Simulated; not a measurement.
Reactions of `C=NC[SiH3]`.

Program: an electronic-structure code. Geometries: PBE0-D4/def2-TZVP. ΔE: electronic, gas phase. CBS: MP2 limit from def2 TZ/QZ plus the TZ coupled-cluster correction, frozen cores. This one scheme is used for every species. DFT in def2-TZVPP. def2 core potentials past Kr. For I, In, Te outer-core shells are correlated without core-valence functions, which leaves a few kJ/mol of doubt a bond. One conformer a species, not always the lowest. Close contacts that the SMILES don't draw, and that count in the energies: Si···N 2.31 Å in `C1NC[SiH2]1`.

| reaction | B2PLYP (kcal/mol) | CCSD(T)/CBS(def2) (kcal/mol) |
| --- | --- | --- |
| `C=NC[SiH3]` + `OB(O[SiH3])O[SiH3]` → `[SiH3]OB(O[SiH3])O[SiH3]` + `C=NC` | -27.5 | -26.8 |
| `C=NC[SiH3]` + CH₃NH₂ → `C=NCNC` + SiH₄ | 8.1 | 8.2 |
| `C=NC[SiH3]` + `[InH3]` → `[SiH3][CH2][InH2]` + `C=N` | -12.9 | -15.4 |
| `C=NC[SiH3]` + `C=NC=N` → `C=N/C=N/[SiH3]` + `C=NC` | -12.4 | -11.3 |
| `C=NC[SiH3]` → `CN(C)[SiH]` | -4.4 | -5.3 |
| `C=NC[SiH3]` + H₂Te → `C=NC[TeH]` + SiH₄ | 4.8 | 4.1 |
| `C=NC[SiH3]` → `C=C[SiH2]N` | -29.7 | -31.2 |
| `C=NC[SiH3]` → `C1NC[SiH2]1` | 4.2 | 1.9 |
| `C=NC[SiH3]` + `O[SiH2]F` → `F[SiH2]OC[SiH3]` + `C=N` | 11.8 | 12.1 |
| `C=NC[SiH3]` + HI → `[SiH3]I` + `C=NC` | -22.2 | -22.6 |

Largest T1 diagnostic: 0.015, for `CN(C)[SiH]`.

Wall-clock times of runs on species here: PBE0-D4/def2-TZVP vibrational analysis (16 runs), 1.5 s to 5.3 min each. They ran on 2 to 4 threads of various AMD EPYC and Arm Neoverse processors (where recorded), plus one NVIDIA H100 GPU for one of the runs. Some shared hosts and GPUs; development build.
